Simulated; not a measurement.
Program: an electronic-structure code. Geometries: PBE0-D4/def2-TZVP. ΔE: electronic, gas phase. CBS: MP2 limit from def2 TZ/QZ plus the TZ coupled-cluster correction, frozen cores. Functionals use def2-TZVPP. B3LYP here is the variant with VWN-RPA as its local correlation; programs differ in this. def2 core potentials past Kr. For In outer-core shells are correlated without core-valence functions, which leaves a few kJ/mol of doubt a bond. Each species was taken in one conformer, which may not be the lowest.

`O[CH2][In]([F])[SiH3]` + `OB[SiH3]` → `OCOB[SiH3]` + `[F][InH][SiH3]`  (substitution at a C–In bond)

```csv
level,ΔE (kJ/mol),difference from CCSD(T)/CBS
PBE-D4,17.9,2.3
r2SCAN-D4,10.9,-4.7
PBE0-D4,11.4,-4.2
B3LYP-D4,12.0,-3.6
ωB97X-V,3.5,-12.1
ωB97M-V,6.8,-8.8
B2PLYP,15.6,0.0
PBE,21.3,5.7
r2SCAN,11.7,-3.9
PBE0,14.2,-1.4
B3LYP,17.3,1.7
HF/def2-TZVPP,-5.5,-21.1
MP2/def2-TZVPP,18.3,2.7
SCS-MP2/def2-TZVPP,13.9,-1.7
CCSD/def2-TZVPP,9.8,-5.8
CCSD(T)/def2-TZVPP,11.0,-4.6
HF/def2-QZVPP,-5.4,-21.0
MP2/def2-QZVPP,20.9,5.3
SCS-MP2/def2-QZVPP,16.6,1.0
HF/CBS(def2),-5.4,-21.0
MP2/CBS(def2),22.9,7.3
CCSD/CBS(def2),14.4,-1.2
CCSD(T)/CBS,15.6,0
```

Largest T1 diagnostic among the species: 0.016.

In def2-TZVPP, CCSD(T) changes the Hartree–Fock value by +16.4 kJ/mol (the triples alone add +1.1 kJ/mol) and MP2 changes it by +23.7 kJ/mol. From PBE to PBE0 (25 % exact exchange), in def2-TZVPP and without D4, ΔE moves by −7.0 kJ/mol.

CCSD(T)/CBS has its own doubt, a few kJ/mol and more with outer-core shells, so smaller differences from it don't rank the levels.

Wall-clock times of runs on species here (7 to 12 atoms): PBE-D4/def2-TZVPP single point (4 runs), 1.8 to 2.7 s each; r2SCAN-D4/def2-TZVPP single point (4 runs), 3.8 to 5.5 s each; MP2/def2-QZVPP single point (4 runs), 11 to 20 s each; CCSD(T)/def2-TZVPP single point (4 runs), 23 s to 5.1 min each. They ran on 2 to 4 threads of Arm Neoverse V1 or Arm Neoverse V2 (where recorded). Some hosts were shared with other jobs. The program was a development build.
